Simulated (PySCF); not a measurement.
Work out the structure from these simulated measurements.

Elements present: C, H and O. Monoisotopic mass: 100.0888 u.

- 1H NMR: chemical shifts (computed TMS as zero) by class: 6.78 (1 H), 4.12 (1 H), 4.04 (1 H), 3.60 (2 H), 1.73 (2 H), 1.23 (2 H), 1.14 (3 H) ppm [GIAO PBE0/pcSseg-1]
- 13C NMR: chemical shifts (computed TMS as zero) by class: 160.2 (1 C), 86.6 (1 C), 70.2 (1 C), 36.4 (1 C), 22.7 (1 C), 16.9 (1 C) ppm [GIAO PBE0/pcSseg-1]
- Dipole: 1.10 D [PBE0/pcSseg-1]
- NMR, other nuclei: isotropic shieldings of nuclei other than C and H, by class: 192 (1 O) ppm [GIAO PBE0/pcSseg-1]
- Rotational structure: rotational constants A, B, C: 10.715, 0.927, 0.872 GHz [GFN2-xTB]

The electronic properties come from PySCF, for the isolated species, density fitting. Levels stand in brackets. One conformer (not necessarily the lowest) at the GFN2-xTB geometry, without solvent, vibrations or thermal averaging. NMR values are class means; diastereotopic atoms form classes of their own.

Question: Which formula fits the mass and the elements?

Answer: C6H12O (calculated 100.0888). No other formula that holds each of these elements comes within 0.0003 u with a fitting electron parity and a possible valence count.

Question: Propose a structure and show how it fits.

Answer: Numbering: `[CH2:1]=[CH:2][O:3][CH2:4][CH2:5][CH2:6][CH3:7]`. Its formula, C6H12O, gives 1 degree of unsaturation: 0 rings and 1 π bond in the structure found. 6 carbons fall into 6 classes; from least to most shielded: vinylic carbon bearing oxygen [C2] (160.2 ppm), terminal =CH2 carbon [C1] (86.6 ppm), sp3 carbon bound to oxygen [C4] (70.2 ppm), chain CH2 carbon [C5] (36.4 ppm), chain CH2 carbon [C6] (22.7 ppm), methyl carbon [C7] (16.9 ppm). Hydrogen classes from least to most shielded: 1 H on a vinylic carbon bearing oxygen, C2 (6.78 ppm), 1 H on a terminal =CH2 carbon, C1 (4.12 ppm), 1 H on a terminal =CH2 carbon, C1 (4.04 ppm), 2 H on an sp3 carbon bound to oxygen, C4 (3.60 ppm), 2 H on a chain CH2 carbon, C5 (1.73 ppm), 2 H on a chain CH2 carbon, C6 (1.23 ppm), 3 H on a methyl carbon, C7 (1.14 ppm). The other shieldings belong to: 192 ppm, ether oxygen [O3]. The optimised geometry has point group Cs and is an asymmetric top. Structure: butyl vinyl ether (`O(CCCC)C=C`). Computed isomers that give other values at the same levels: `OC1CCCCC1` (13C chemical shifts (computed TMS as zero) by class: 75.1 (1 C), 41.9 (2 C), 29.9 (1 C), 29.4 (2 C) ppm); `OCC1CCCC1` (13C chemical shifts (computed TMS as zero) by class: 74.1 (1 C), 49.2 (1 C), 32.8 (2 C), 29.8 (2 C) ppm). The assignments are read from this structure; whether some other isomer fits the data as well wasn't checked.

Conformer computed: `[CH2:1]=[CH:2][O:3][CH2:4][CH2:5][CH2:6][CH3:7]`: C1–C2–O3–C4 0°, C2–O3–C4–C5 180°, O3–C4–C5–C6 180°, C4–C5–C6–C7 180°.

Time and hardware: 3 timed runs behind this (PBE0/pcSseg-1 NMR shielding; inputs of 19 atoms) took 23 to 32 s of wall time each, on one thread (processor not recorded).
